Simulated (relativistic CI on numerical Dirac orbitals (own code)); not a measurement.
## Sensitivity of the levels of Lr⁵⁶⁺ to α and to the nuclear radius

These numbers are calculated, not measured: Dirac-Coulomb-Breit CI, orbitals from a KLI potential per configuration, derivatives by finite differences, unscaled Slater integrals, QED left out (own radial code, finite nucleus).

CI space (outside the closed core [Ar] 3d10): 4s²4p⁶4d¹⁰4f, 4s²4p⁶4d⁹4f², 4s²4p⁵4d¹⁰4f², 4s²4p⁶4d¹⁰5s, 4s²4p⁶4d¹⁰5p, 4s4p⁶4d¹⁰4f², 4s²4p⁶4d⁹4f5s, 4s²4p⁶4d¹⁰5d. Levels of other configurations are missing.

With x = (α/α₀)² − 1 an excitation energy changes as ω = ω₀ + qx; K = 2q/ω₀ is the relative enhancement. Terms are leading LS components, so labels can repeat. The field-shift factor is F = δν/δ⟨r²⟩ for the transition from the lowest level.

Lowest level 4s²4p⁶4d¹⁰4f ²F°5/2.

```csv
Level,ω₀ (cm⁻¹),q (cm⁻¹),F (GHz/fm²)
4s²4p⁶4d¹⁰4f ²F°7/2,236560,221200,44.2
4s²4p⁶4d⁹4f² ⁴F5/2,2734270,28170,234
4s²4p⁶4d⁹4f² ⁴F3/2,2736133,38190,234
4s²4p⁶4d⁹4f² ⁴G7/2,2767501,30510,236
4s²4p⁶4d⁹4f² ²K13/2,2784542,17860,235
4s²4p⁶4d⁹4f² ⁴H9/2,2803770,23620,235
4s²4p⁶4d⁹4f² ²D5/2,2816541,32810,238
4s²4p⁶4d⁹4f² ⁴I11/2,2820685,20820,236
4s²4p⁶4d⁹4f² ⁴D3/2,2851432,38740,239
4s²4p⁶4d⁹4f² ⁴G7/2,2854058,28330,239
4s²4p⁶4d⁹4f² ⁴P1/2,2875718,39960,237
4s²4p⁶4d⁹4f² ²H9/2,2884700,26260,240
4s²4p⁶4d⁹4f² ⁴F7/2,2958268,245300,277
4s²4p⁶4d⁹4f² ²D5/2,2987515,64590,248
4s²4p⁶4d⁹4f² ⁴F9/2,2989492,250800,279
4s²4p⁶4d⁹4f² ⁴K15/2,2989907,236700,278
4s²4p⁶4d⁹4f² ⁴F5/2,2995891,238700,277
4s²4p⁶4d⁹4f² ⁴H11/2,3011853,242200,278
4s²4p⁶4d⁹4f² ²G7/2,3016554,247900,280
4s²4p⁶4d⁹4f² ⁴H13/2,3024286,239500,279
4s²4p⁶4d⁹4f² ²H9/2,3041354,242800,280
4s²4p⁶4d⁹4f² ²L17/2,3044734,239700,281
4s²4p⁶4d⁹4f² ⁴D5/2,3045376,245300,280
```

At this charge energies of transitions that change n are usually good to better than 1 %, and those within a shell (Δn = 0) to a few per cent.

Which transition from the lowest level has the largest |K|?

4s²4p⁶4d¹⁰4f ²F°7/2 at 236560 cm⁻¹, K = 1.87.
